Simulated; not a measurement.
Consider the ligand exchange at a B–C bond: `[SiH3]OBC=S` + CH₃OH → `COBO[SiH3]` + `C=S`.

Isolated molecules relaxed with PBE0-D4/def2-TZVP; ΔE leaves out vibrations. CCSD(T)/CBS adds triple-zeta CCSD(T) − MP2 to the extrapolated MP2 energy (def2 sets, frozen cores). This one scheme is used for every species. Each species was taken in one conformer, which may not be the lowest.

```json
{"species": "`[SiH3]OBC=S`", "SCS-MP2/def2-TZVPP energy (Eh)": "-827.71229"}
{"species": "CH₃OH", "SCS-MP2/def2-TZVPP energy (Eh)": "-115.52242"}
{"species": "`COBO[SiH3]`", "SCS-MP2/def2-TZVPP energy (Eh)": "-506.39672"}
{"species": "`C=S`", "SCS-MP2/def2-TZVPP energy (Eh)": "-436.88806"}
```

Work out ΔE.

ΔE = (-506.39672) + (-436.88806) − (-827.71229) − (-115.52242) = -0.05007 Eh = -131.5 kJ/mol. CCSD(T)/CBS gives -129.6 kJ/mol.

What do rigid-rotor, harmonic-oscillator terms from PBE0-D4/def2-TZVP frequencies (298.15 K, 1 bar) make of the CCSD(T)/CBS value? (Best estimate.)

Computed: ΔZPE = +0.8 kJ/mol, ΔH = -129.8 kJ/mol, ΔS = -23 J/(mol·K), ΔG = -122.9 kJ/mol. Modes under 50 cm⁻¹ make the entropy rough.

Largest T1 diagnostic among the species: 0.016.

At CCSD(T), def2-SVP lies −16.0 kJ/mol from the extrapolated value and def2-TZVPP −2.2 kJ/mol. Leaving LDA and LC-ωPBE aside and taking each functional with its dispersion term where it has one, the values, not all of them listed here, spread over 12.8 kJ/mol, from CAM-B3LYP-D4 to revPBE-D4. LDA lies −8.6 kJ/mol from PBE without D4. In def2-TZVPP, CCSD(T) changes the Hartree–Fock value by +8.1 kJ/mol (the triples alone add +1.0 kJ/mol) and MP2 changes it by +8.8 kJ/mol.

Wall times of runs on species here (4 to 12 atoms): revPBE-D4/def2-TZVPP single point (4 runs), 0.55 to 1.1 s each; CCSD(T)/def2-SVP single point (4 runs), 0.3 to 2.1 s each; B3LYP-D4/def2-TZVPP single point (4 runs), 0.85 to 2.3 s each; PBE0-D4/def2-TZVP vibrational analysis (4 runs), 12 to 68 s each. They ran on 2 to 4 threads of various AMD EPYC, Arm Neoverse and Intel Xeon processors (where recorded). Some hosts were shared with other jobs. The program was a development build.
